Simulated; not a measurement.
Cm75+, 21 electrons, occupied as [Ar] 3d3 (the NIST ground configuration).

Calculated with a radial shooting solver on a logarithmic mesh with Libxc functionals: Dirac Kohn-Sham, LB94 model potential, spin-unpolarised, spherical densities, finite nucleus; open shells fill j = l - 1/2 first; Fermi nuclear charge, rms radius 5.8153 fm.

Energy parts (hartree):
| part | energy |
|---|---|
| kinetic | 32464.7613 |
| electron-nucleus | -59548.3517 |
| Hartree | 2604.7362 |
(The LB94 potential has no energy functional, so no total or exchange-correlation energy is given.)

Orbitals (lengths in bohr, moments of r in powers of bohr; r(90%) holds 90 % of the orbital's charge):
| orbital | occ. | eigenvalue (hartree) | r(90%) | <r^2> | <1/r> |
|---|---|---|---|---|---|
| 1s1/2 | 2 | -4962.178 | 0.0238 | 0.0002312 | 132.5 |
| 2s1/2 | 2 | -1124.708 | 0.0833 | 0.003338 | 34.06 |
| 2p1/2 | 2 | -1097.425 | 0.0718 | 0.002269 | 34.07 |
| 2p3/2 | 4 | -920.1079 | 0.0857 | 0.003392 | 24.14 |
| 3s1/2 | 2 | -432.5886 | 0.194 | 0.02008 | 12.94 |
| 3p1/2 | 2 | -421.5207 | 0.186 | 0.01771 | 12.89 |
| 3p3/2 | 4 | -375.5713 | 0.208 | 0.02264 | 10.18 |
| 3d3/2 | 3 | -360.2362 | 0.183 | 0.01639 | 10.07 |
| 3d5/2 | 0 | -350.6214 | 0.189 | 0.01766 | 9.545 |
| 4s1/2 | 0 | -225.5647 | 0.358 | 0.07212 | 6.564 |
| 4p1/2 | 0 | -220.8209 | 0.352 | 0.06860 | 6.521 |
| 4p3/2 | 0 | -203.0575 | 0.382 | 0.08160 | 5.493 |

The highest occupied level is 3d3/2 at -9802.5 eV. Summed over all electrons, <r^2> = 0.2406 bohr^2, which gives a Langevin (diamagnetic) susceptibility term of -0.191 x 10^-6 cm^3/mol. The density falls to 0.001 e/bohr^3 at r = 0.46 bohr. For comparison, the ionisation energy in NIST's Atomic Spectra Database is 9820 eV (theoretical). In exact Kohn-Sham theory the highest level is minus the ionisation energy, but local and semilocal functionals leave it too shallow, through self-interaction and a potential that decays too fast; potentials with the right tail come closer. The electron density at the nucleus is 8.61e+06 e/bohr^3.

Beside tabulated values, note that spin-unpolarised runs miss the spin-polarisation part of the exchange energy of open shells.

Cost: the calculation behind this took 0.1 s (wall time) on one thread (processor not recorded).
